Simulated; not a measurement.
All-electron atom: At+ in [Hg] 6p4 (the NIST ground configuration). Method: scalar-relativistic Kohn-Sham, LDA (Slater exchange, Perdew-Wang correlation), spin-polarised, spherical densities, finite nucleus; open shells are filled with parallel spins first (spin-orbit coupling, left out, can overturn this in heavy ions); Fermi nuclear charge, rms radius 5.5391 fm; hard spherical wall at 6 bohr; computed with a radial shooting solver on a logarithmic mesh with Libxc functionals.

Normalised radial functions P(r) = r R(r), r in bohr:

```
   r/bohr * 5d down, o 6s up, + 7s up (the largest magnitude, 1.07, reaches the edge; | marks zero, & curves that meet)
 0.002216                             *+o
 0.002955                             *+o
 0.003973                             *+o
 0.005342                             *+o
 0.007124                             *+o
 0.009578                             *+o
  0.01278                             *&
  0.01718                             &*
  0.02309                           o+|*
   0.0308                          o+ | *
  0.04141                         o + |   *
  0.05523                          o+ |     *
  0.07426                             +o       *
  0.09983                             | + o     *
   0.1332                             |  + o *
    0.179                            *+o
   0.2388                   *   o  +  |
    0.321               *      o  +   |
   0.4316                      *      |+o
   0.5757                             |     +  * o
    0.774                             |   +   o               *
    1.032                       o +   |                          *
    1.388          o        +         |                   *
    1.866        o             +      |         *
    2.489              o              |   *+
    3.346                       o     |*              +
    4.463                           o *              +
        6                             &
```

5d down: eigenvalue -48.154 eV, 2 radial nodes at r = 0.174, 0.490 bohr, <r> = 1.12 bohr, 90 % of the charge inside 1.66 bohr. 6s up: eigenvalue -28.280 eV, 5 radial nodes at r = 0.0176, 0.0715, 0.184, 0.411, 0.930 bohr, <r> = 1.92 bohr, 90 % of the charge inside 2.77 bohr. 7s up (empty): eigenvalue -2.504 eV, 6 radial nodes at r = 0.0176, 0.0715, 0.184, 0.409, 0.906, 2.23 bohr, <r> = 3.60 bohr, 90 % of the charge inside 4.81 bohr.

Time and hardware: the run behind this needed 0.3 s of wall time on one thread (processor not recorded).
